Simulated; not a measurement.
Someone proposes this structure and relaxes it. H6S2Si2 (intended: SMILES [SiH3]SS[SiH3]), torsions set: Si1-S2-S3-Si4 = 120 deg, H5-Si1-S2-S3 = 0 deg, S2-S3-Si4-H8 = 120 deg.

```xyz
10

Si     0.2270    -1.4629     1.6181
S     -1.2224    -0.7857     0.1837
S     -0.6424     1.2502     0.4152
Si    -0.1026     1.4331    -1.6565
H      0.9782    -0.3108     2.1383
H      1.1566    -2.3982     0.9678
H     -0.4525    -2.1459     2.7288
H     -0.9169     2.4839    -2.2850
H     -0.3459     0.1536    -2.3387
H      1.3209     1.7828    -1.7716
```
Charge 0, spin multiplicity 1.

Problem. What does the optimisation end at, by PBE0/def2-TZVP, restricted?

Solution. After 18 energy evaluations the energy has fallen by 9.24 kcal/mol and the intended bonds are there. The end point (C2): minimum. The set torsions now read 97, 61, 180°.

Final geometry:
Bonds (Å): Si1–S2 2.144, Si1–H5 1.483, Si1–H6 1.484, Si1–H7 1.486, S2–S3 2.082, S3–Si4 2.144, Si4–H8 1.486, Si4–H9 1.483, Si4–H10 1.484; angles (°): S2–Si1–H5 110.1, S2–Si1–H6 110.4, S2–Si1–H7 105.4, H5–Si1–H6 109.9, H5–Si1–H7 110.5, H6–Si1–H7 110.5, Si1–S2–S3 97.1, S2–S3–Si4 97.1, S3–Si4–H8 105.5, S3–Si4–H9 110.1, S3–Si4–H10 110.3, H8–Si4–H9 110.5, H8–Si4–H10 110.5, H9–Si4–H10 109.9.

Bonds are judged by distance (1.2 times the sum of covalent radii, 1.32 for bridging hydrogen, 1.5 where pieces are held stiffly; atoms across a flat four-ring of two O, N, S or halogen bridges, and doubly bridged s-block atoms, are not joined).
